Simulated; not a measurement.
Results of a calculation; reference values are marked as such.
All-electron atom: Os in [Xe] 4f14 5d5.5 6s2 6p0.5 (fractional occupations, a model configuration).

Level of theory: scalar-relativistic Kohn-Sham, PBE, spin-unpolarised, spherical densities, finite nucleus; Fermi nuclear charge, rms radius 5.4126 fm (a radial shooting solver on a logarithmic mesh with Libxc functionals).

Energy parts (hartree):
total: -17250.6230
kinetic: 19112.1341
electron-nucleus: -42740.4772
Hartree: 6715.7269
exchange-correlation: -338.0068

Orbitals (lengths in bohr, moments of r in powers of bohr; r(90%) holds 90 % of the orbital's charge):
\begin{tabular}{lrrrr}
orbital & occ. & eigenvalue (hartree) & r(90%) & <r> \\ \hline
1s & 2 & -2713.875 & 0.0323 & 0.01774 \\
2s & 2 & -472.7496 & 0.116 & 0.07491 \\
2p & 6 & -411.7719 & 0.110 & 0.06728 \\
3s & 2 & -110.0821 & 0.284 & 0.1939 \\
3p & 6 & -92.16811 & 0.291 & 0.1945 \\
3d & 10 & -72.12478 & 0.273 & 0.1762 \\
4s & 2 & -23.29632 & 0.620 & 0.4319 \\
4p & 6 & -17.41859 & 0.667 & 0.4594 \\
4d & 10 & -10.11207 & 0.731 & 0.4890 \\
5s & 2 & -3.44491 & 1.44 & 1.005 \\
4f & 14 & -1.99448 & 0.908 & 0.5564 \\
5p & 6 & -1.94752 & 1.70 & 1.167 \\
5d & 5.5 & -0.29322 & 2.78 & 1.765 \\
6s & 2 & -0.26314 & 4.30 & 2.895 \\
6p & 0.5 & -0.06898 & 6.89 & 4.412 \\
\end{tabular}

The highest occupied level is 6p at -1.877 eV. The electron density at the nucleus is 1.789e+06 e/bohr^3 (large components only). Summed over all electrons, <r^2> = 73.43 bohr^2, which gives a Langevin (diamagnetic) susceptibility term of -58.2 x 10^-6 cm^3/mol.

Run time: the run behind this took 0.13 s of wall time on one thread (processor not recorded).
